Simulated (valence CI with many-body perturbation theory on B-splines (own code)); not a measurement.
# E1 line list for Cn79+

Level of theory: valence CI with perturbative core correlation (CI+MBPT): five valence electrons over a frozen Dirac-Fock core [Ar] 3d10, radial functions for each j: 9 s, 9 p, 8 d, 6 f, 3 g, 1 h, with the one-electron correlation potential Σ1, the two-electron term Σ2, the three-electron term Σ3, Breit, model QED; selected CI, second order for the rest (own B-spline code, finite nucleus).

The last digits are not significant, and no measured levels were compared; by estimate large intervals hold to a few tenths of a per cent, small ones and those within an open d or f shell to about a per cent. Among the levels kept, up to 610 cm⁻¹ of a level comes from second order outside the variational space, and about a tenth of that is noise between levels of different J, which matters for small intervals. The start configuration was taken from a lighter ion of the sequence.

Lines 151 to 200 of 249 in falling wavelength, among levels below 14396 × 10³ cm⁻¹, chosen from the strongest by gf and those to the six lowest levels. Wavelengths and rates use the calculated energies. Electric multipoles are in the length gauge, E1 and E2 with the static RPA response of the core. Weak lines are less certain than strong ones. Lines between different terms over intervals too small for the method are left out, as are lines whose strength nearly cancels. The highest levels of a list are the least certain.

Levels are named by their leading jj configuration (3d3/2^4 stands for four electrons in 3d with j = 3/2), which in mixed levels can hold well under half, so a name can repeat and another be missing. Letters in brackets count levels of one name in rising energy.

```tsv
λ vac (nm)	Upper	Lower	A (s⁻¹)	S (a.u.) with core polarisation	S without
2.454	(4s^2 4p1/2 4p3/2 4f5/2) J=3/2 [a]	(4s^2 4p1/2 4p3/2 4d3/2) J=1/2 [a]	1.55e+12	4.51e-02	4.68e-02
2.453	(4s^2 4p1/2 4p3/2 4f5/2) J=3/2 [a]	(4s^2 4p1/2 4p3/2 4d3/2) J=3/2 [a]	1.60e+11	4.67e-03	4.85e-03
2.449	(4s^2 4p1/2 4p3/2 4d5/2) J=3/2 [b]	(4s^2 4p1/2 4p3/2^2) J=3/2	1.23e+09	3.58e-05	3.70e-05
2.441	(4s^2 4p1/2 4p3/2 4f5/2) J=5/2 [b]	(4s^2 4p1/2 4p3/2 4d3/2) J=3/2 [a]	9.72e+10	4.19e-03	4.35e-03
2.440	(4s^2 4p1/2 4p3/2 4d5/2) J=1/2	(4s^2 4p1/2 4p3/2^2) J=3/2	2.59e+11	3.71e-03	3.86e-03
2.432	(4s^2 4p1/2 4p3/2 4f5/2) J=5/2 [b]	(4s^2 4p1/2 4p3/2 4d3/2) J=5/2 [a]	2.97e+11	1.27e-02	1.31e-02
2.416	(4s 4p1/2^2 4p3/2 4d5/2) J=3/2 [b]	(4s 4p1/2^2 4p3/2^2) J=5/2	8.76e+10	2.44e-03	2.53e-03
2.415	(4s^2 4p1/2 4p3/2 4f5/2) J=9/2	(4s^2 4p1/2 4p3/2 4d3/2) J=7/2	3.81e+12	2.65e-01	2.75e-01
2.395	(4s 4p1/2^2 4p3/2 4d5/2) J=5/2 [b]	(4s 4p1/2^2 4p3/2^2) J=5/2	1.34e+11	5.44e-03	5.66e-03
2.388	(4s^2 4p1/2 4p3/2 4f5/2) J=3/2 [b]	(4s^2 4p1/2 4p3/2 4d3/2) J=3/2 [a]	2.22e+11	5.97e-03	6.20e-03
2.354	(4s^2 4p1/2 4d3/2 4d5/2) J=5/2 [b]	(4s^2 4p1/2 4p3/2 4d3/2) J=5/2 [a]	1.04e+11	4.02e-03	4.18e-03
2.350	(4s^2 4p1/2 4d3/2 4d5/2) J=7/2 [b]	(4s^2 4p1/2 4p3/2 4d3/2) J=7/2	1.75e+11	8.98e-03	9.34e-03
2.307	(4s^2 4p1/2 4d3/2 4d5/2) J=7/2 [b]	(4s^2 4p1/2 4p3/2 4d3/2) J=5/2 [a]	1.61e+11	7.82e-03	8.13e-03
2.277	(4s^2 4p1/2 4p3/2 4d5/2) J=7/2 [a]	(4s^2 4p1/2^2 4f7/2) J=7/2	6.16e+05	2.87e-08	2.59e-08
2.236	(4s^2 4p1/2 4p3/2 4d5/2) J=9/2	(4s^2 4p1/2^2 4f7/2) J=7/2	9.75e+08	5.38e-05	5.63e-05
2.210	(4s^2 4p1/2 4p3/2 4d5/2) J=5/2 [a]	(4s^2 4p1/2^2 4f7/2) J=7/2	2.59e+07	8.28e-07	8.53e-07
2.151	(4s^2 4p1/2 4p3/2 4d5/2) J=5/2 [b]	(4s^2 4p1/2^2 4f7/2) J=7/2	4.55e+07	1.34e-06	1.43e-06
2.137	(4s^2 4p1/2 4p3/2 4d5/2) J=7/2 [b]	(4s^2 4p1/2^2 4f7/2) J=7/2	5.27e+08	2.03e-05	2.13e-05
2.053	(4s^2 4p1/2 4p3/2 4d5/2) J=7/2 [a]	(4s^2 4p1/2^2 4f5/2) J=5/2	5.44e+07	1.86e-06	1.93e-06
2.009	(4s^2 4p1/2 4p3/2 4d5/2) J=3/2 [a]	(4s^2 4p1/2^2 4f5/2) J=5/2	8.22e+08	1.32e-05	1.37e-05
1.998	(4s^2 4p1/2 4p3/2 4d5/2) J=5/2 [a]	(4s^2 4p1/2^2 4f5/2) J=5/2	6.73e+09	1.59e-04	1.65e-04
1.950	(4s^2 4p1/2 4p3/2 4d5/2) J=5/2 [b]	(4s^2 4p1/2^2 4f5/2) J=5/2	3.88e+09	8.51e-05	8.88e-05
1.939	(4s^2 4p1/2 4p3/2 4d5/2) J=7/2 [b]	(4s^2 4p1/2^2 4f5/2) J=5/2	6.32e+09	1.82e-04	1.88e-04
1.939	(4s^2 4p1/2 4p3/2^2) J=3/2	(4s^2 4p1/2^2 4d3/2) J=3/2	4.94e+05	7.11e-09	5.83e-09
1.925	(4s^2 4p1/2 4p3/2 4d5/2) J=3/2 [b]	(4s^2 4p1/2^2 4f5/2) J=5/2	7.65e+08	1.08e-05	1.12e-05
1.912	(4s^2 4p1/2 4p3/2^2) J=5/2	(4s^2 4p1/2^2 4d3/2) J=3/2	1.65e+10	3.42e-04	3.56e-04
1.876	(4s^2 4p1/2 4p3/2^2) J=1/2	(4s^2 4p1/2^2 4d3/2) J=3/2	1.90e+07	1.24e-07	1.35e-07
1.530	(4s 4p1/2^2 4d3/2^2) J=3/2	(4s^2 4p1/2 4p3/2^2) J=3/2	5.63e+03	3.98e-11	4.30e-11
1.511	(4s 4p1/2^2 4d3/2^2) J=5/2	(4s^2 4p1/2 4p3/2^2) J=3/2	2.66e+07	2.72e-07	2.83e-07
1.487	(4s 4p1/2^2 4d3/2^2) J=1/2	(4s^2 4p1/2 4p3/2^2) J=3/2	2.77e+07	8.99e-08	9.38e-08
1.379	(4s 4p1/2^2 4d3/2^2) J=5/2	(4s^2 4p1/2^2 4f7/2) J=7/2	3.87e+09	3.01e-05	3.15e-05
1.308	(4s 4p1/2^2 4d3/2^2) J=3/2	(4s^2 4p1/2^2 4f5/2) J=5/2	7.80e+08	3.44e-06	3.61e-06
1.294	(4s 4p1/2^2 4d3/2^2) J=5/2	(4s^2 4p1/2^2 4f5/2) J=5/2	5.69e+09	3.65e-05	3.83e-05
1.286	(4s 4p1/2^2 4p3/2 4d3/2) J=5/2 [a]	(4s^2 4p1/2^2 4d5/2) J=5/2	1.26e+09	7.93e-06	8.16e-06
1.285	(4s 4p1/2^2 4p3/2 4d3/2) J=3/2 [a]	(4s^2 4p1/2^2 4d5/2) J=5/2	2.04e+08	8.54e-07	8.96e-07
1.273	(4s 4p1/2^2 4p3/2 4d3/2) J=7/2	(4s^2 4p1/2^2 4d5/2) J=5/2	1.32e+11	1.07e-03	1.12e-03
1.252	(4s 4p1/2^2 4p3/2 4d3/2) J=3/2 [b]	(4s^2 4p1/2^2 4d5/2) J=5/2	1.50e+10	5.80e-05	6.05e-05
1.243	(4s 4p1/2^2 4p3/2 4d3/2) J=5/2 [b]	(4s^2 4p1/2^2 4d5/2) J=5/2	1.16e+10	6.60e-05	6.91e-05
1.172	(4s^2 4p1/2 4d3/2^2) J=5/2	(4s^2 4p1/2^2 4d5/2) J=5/2	3.81e+08	1.82e-06	1.90e-06
1.128	(4s^2 4p1/2 4d3/2^2) J=3/2	(4s^2 4p1/2^2 4d5/2) J=5/2	2.19e+10	6.20e-05	6.49e-05
1.080	(4s 4p1/2^2 4p3/2 4d3/2) J=5/2 [a]	(4s^2 4p1/2^2 4d3/2) J=3/2	1.20e+11	4.46e-04	4.65e-04
1.079	(4s 4p1/2^2 4p3/2 4d5/2) J=5/2 [a]	(4s^2 4p1/2^2 4d5/2) J=5/2	3.72e+12	1.39e-02	1.44e-02
1.079	(4s 4p1/2^2 4p3/2 4d3/2) J=3/2 [a]	(4s^2 4p1/2^2 4d3/2) J=3/2	9.95e+11	2.47e-03	2.57e-03
1.078	(4s 4p1/2^2 4p3/2 4d3/2) J=1/2 [a]	(4s^2 4p1/2^2 4d3/2) J=3/2	3.45e+10	4.27e-05	4.47e-05
1.077	(4s 4p1/2^2 4p3/2^2) J=5/2	(4s^2 4p1/2^2 4p3/2) J=3/2	5.37e+12	1.99e-02	2.07e-02
1.072	(4s 4p1/2^2 4p3/2 4d5/2) J=7/2 [a]	(4s^2 4p1/2^2 4d5/2) J=5/2	1.42e+12	6.91e-03	7.20e-03
1.069	(4s 4p1/2^2 4p3/2 4d5/2) J=3/2 [a]	(4s^2 4p1/2^2 4d5/2) J=5/2	2.54e+12	6.12e-03	6.38e-03
1.062	(4s 4p1/2^2 4p3/2 4d5/2) J=7/2 [b]	(4s^2 4p1/2^2 4d5/2) J=5/2	1.70e+13	8.05e-02	8.39e-02
1.056	(4s 4p1/2^2 4p3/2 4d3/2) J=3/2 [b]	(4s^2 4p1/2^2 4d3/2) J=3/2	1.37e+13	3.19e-02	3.32e-02
1.052	(4s 4p1/2^2 4p3/2^2) J=1/2	(4s^2 4p1/2^2 4p3/2) J=3/2	1.37e+13	1.57e-02	1.64e-02
```

Run time: the calculation behind this took 5.6 min on one thread of AMD EPYC 7R43 (Zen 3). The host was shared with other jobs.
